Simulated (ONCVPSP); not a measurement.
Scattering properties, ONCV potential for Zr

ONCVPSP 4.0.1 input, shortened (lines: element, Z, core and valence counts, functional; n l f; lmax; l rc ep ncon nbas qcut; lloc lpopt rc5 dvloc0; l nproj debl; icmod fcfact rcfact), PW91, fully relativistic:

```
  Zr 40.00    8    3  -109134      upf
    1    0    2.00
    2    0    2.00
    2    1    6.00
    3    0    2.00
    3    1    6.00
    3    2   10.00
    4    0    2.00
    4    1    6.00
    4    2    2.00
    5    0    1.75
    5    1    0.25
    2
    0    3.25    0.00    4    7    1.50
    1    3.15    0.00    4    8    2.40
    2    1.80    0.00    4    8    4.60
    4    5    1.75    0.00
    0    2    1.30
    1    1    3.50
    2    2    2.15
    3    4.25    1.40
```

Open shells are filled in proportion to 2j + 1.

The phase is arctan(r·R′/R) of the radial function R(r), unwrapped; energies in Ha, scanned from -2 to 5 Ha. A pole is an energy at which the radial function vanishes at the test radius. The pseudo phase is shifted by a multiple of π to meet the all-electron one at the reference energy, and phase errors are pseudo minus all-electron; the curves can meet again beyond the range given. Levels narrower than the energy grid can be missing from the lists of poles. Where the grid stepped over a known ghost or core level, its pole and its step of π were put in at the level’s energy.

| channel | radius (bohr) | reference energy (Ha) | poles, all-electron | poles, pseudo | unbroken range about the reference energy with phases within 0.05 rad | phase error 1 Ha above the reference energy (rad) |
| --- | --- | --- | --- | --- | --- | --- |
| s | 3.30 | -0.17 | 0.51, 3.31 | -0.52, 0.51, 2.93, 4.80 | -0.5 to 3.0 | -0.000 |
| p3/2 | 3.21 | -0.06 | -1.17, 1.06, 4.16 | -0.46, 0.96, 3.36 | -0.4 to 1.2 | -0.024 |
| p1/2 | 3.21 | -0.06 | -1.23, 1.01, 4.08 | -0.40, 0.95, 3.37 | -0.3 to 1.3 | -0.015 |
| d5/2 | 1.83 | -0.14 | 1.33 | 1.33 | below 3.9 | -0.000 |
| d3/2 | 1.83 | -0.15 | 1.31 | 1.31 | below 3.9 | -0.000 |

Note: ghosts flagged at negative energy: s at -14.3 eV, p3/2 at -12.8 eV, p1/2 at -11.3 eV; no localised positive-energy state flagged. A true bound ghost makes a file unfit for plane-wave use.

Phases in the p1/2 channel:

```json
{"E (Ha)": "-1.98", "all-electron": "1.364", "pseudo": "1.370"}
{"E (Ha)": "-1.80", "all-electron": "1.347", "pseudo": "1.357"}
{"E (Ha)": "-1.62", "all-electron": "1.322", "pseudo": "1.340"}
{"E (Ha)": "-1.44", "all-electron": "1.275", "pseudo": "1.320"}
{"E (Ha)": "-1.26", "all-electron": "-1.103", "pseudo": "1.295"}
{"E (Ha)": "-1.08", "all-electron": "-1.815", "pseudo": "1.261"}
{"E (Ha)": "-0.90", "all-electron": "-1.882", "pseudo": "1.212"}
{"E (Ha)": "-0.72", "all-electron": "-1.953", "pseudo": "1.138"}
{"E (Ha)": "-0.54", "all-electron": "-2.062", "pseudo": "0.991"}
{"E (Ha)": "-0.36", "all-electron": "-2.262", "pseudo": "-2.150"}
{"E (Ha)": "-0.18", "all-electron": "-2.721", "pseudo": "-2.713"}
{"E (Ha)": "0.00", "all-electron": "-3.581", "pseudo": "-3.580"}
{"E (Ha)": "0.18", "all-electron": "-4.166", "pseudo": "-4.163"}
{"E (Ha)": "0.36", "all-electron": "-4.417", "pseudo": "-4.416"}
{"E (Ha)": "0.54", "all-electron": "-4.545", "pseudo": "-4.548"}
{"E (Ha)": "0.72", "all-electron": "-4.624", "pseudo": "-4.632"}
{"E (Ha)": "0.90", "all-electron": "-4.681", "pseudo": "-4.695"}
{"E (Ha)": "1.08", "all-electron": "-4.729", "pseudo": "-4.752"}
{"E (Ha)": "1.26", "all-electron": "-4.774", "pseudo": "-4.814"}
{"E (Ha)": "1.44", "all-electron": "-4.822", "pseudo": "-4.897"}
{"E (Ha)": "1.62", "all-electron": "-4.883", "pseudo": "-5.049"}
{"E (Ha)": "1.80", "all-electron": "-4.975", "pseudo": "-5.505"}
{"E (Ha)": "1.98", "all-electron": "-5.155", "pseudo": "-6.888"}
{"E (Ha)": "2.16", "all-electron": "-5.669", "pseudo": "-7.459"}
{"E (Ha)": "2.34", "all-electron": "-6.850", "pseudo": "-7.626"}
{"E (Ha)": "2.52", "all-electron": "-7.394", "pseudo": "-7.706"}
{"E (Ha)": "2.70", "all-electron": "-7.577", "pseudo": "-7.755"}
{"E (Ha)": "2.88", "all-electron": "-7.666", "pseudo": "-7.789"}
{"E (Ha)": "3.06", "all-electron": "-7.720", "pseudo": "-7.816"}
{"E (Ha)": "3.24", "all-electron": "-7.756", "pseudo": "-7.839"}
{"E (Ha)": "3.42", "all-electron": "-7.784", "pseudo": "-7.860"}
{"E (Ha)": "3.60", "all-electron": "-7.806", "pseudo": "-7.881"}
{"E (Ha)": "3.78", "all-electron": "-7.826", "pseudo": "-7.903"}
{"E (Ha)": "3.96", "all-electron": "-7.843", "pseudo": "-7.928"}
{"E (Ha)": "4.14", "all-electron": "-7.859", "pseudo": "-7.959"}
{"E (Ha)": "4.32", "all-electron": "-7.875", "pseudo": "-8.002"}
{"E (Ha)": "4.50", "all-electron": "-7.892", "pseudo": "-8.071"}
{"E (Ha)": "4.68", "all-electron": "-7.910", "pseudo": "-8.208"}
{"E (Ha)": "4.86", "all-electron": "-7.931", "pseudo": "-8.618"}
```

Cost: the ONCVPSP run behind this took 4.8 s of wall time on one thread (processor not recorded).
